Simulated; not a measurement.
`OC[SiH2]Cl` + NH₃ → `N[SiH2]CO` + HCl  (ligand exchange at the Si–Cl bond)

Calculated with an electronic-structure code (gas phase, PBE0-D4/def2-TZVP geometries, no zero-point term in ΔE). CCSD(T)/CBS is the MP2 limit (def2-TZVPP, def2-QZVPP) plus CCSD(T) − MP2 in def2-TZVPP, frozen cores. This one scheme is used for every species. DFT in def2-TZVPP. One conformer a species, not always the lowest.

Q: Is it downhill or uphill in electronic energy at CCSD(T)/CBS, and by how much? (Estimate.)

A: The calculation gave: Uphill: ΔE = +0.52 eV.

Q: What do these levels give: PBE-D4, BHLYP-D4, ωB97X-V, B2PLYP, revPBE, HF/def2-TZVPP? (Estimate.)

A: The calculation gave: PBE-D4 0.53, BHLYP-D4 0.52, ωB97X-V 0.51, B2PLYP 0.51, revPBE 0.57, HF/def2-TZVPP 0.55 eV.

Largest T1 diagnostic among the species: 0.011.

In def2-TZVPP, CCSD(T) changes the Hartree–Fock value by −0.07 eV (the triples alone add −0.00 eV) and MP2 changes it by −0.04 eV. Leaving LDA and LC-ωPBE aside and taking each functional with its dispersion term where it has one, the values, not all of them listed here, spread over 0.07 eV, from CAM-B3LYP-D4 to B97M-V. LDA lies −0.11 eV from PBE without D4.

Wall-clock times of runs on species here (2 to 11 atoms): PBE0-D4/def2-TZVPP single point (4 runs), 0.2 to 4.1 s each; PBE0-D4/def2-TZVP vibrational analysis (4 runs), 1.5 s to 3.1 min each. They ran on 2 threads of AMD EPYC 7R13 or Arm Neoverse V1 (where recorded). Some hosts were shared, so the times are rough. The program was a development build.
